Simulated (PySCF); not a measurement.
CaCl, SMILES [Ca+][Cl], charge +1. Atoms are numbered in the order given.

```xyz
2

Ca     0.0000     0.0000    -1.0649
Cl     0.0000     0.0000     1.2528
```
Charge +1, spin multiplicity 1.

Geometry optimised at PBE0-D3(BJ)/def2-TZVPD. The spin state was assumed, not searched.

All values below come from PBE/def2-TZVPD in PySCF.

Mulliken values depend strongly on the basis, most of all with diffuse functions as here. ESP charges are fitted to the potential on shells at 1.4 to 2.0 van der Waals radii. Atomic charges (e):

| atom | meta-Löwdin | IAO | Mulliken | ESP fit |
|---|---|---|---|---|
| Ca1 | 1.66 | 1.89 | 1.48 | 1.40 |
| Cl2 | -0.66 | -0.89 | -0.48 | -0.40 |
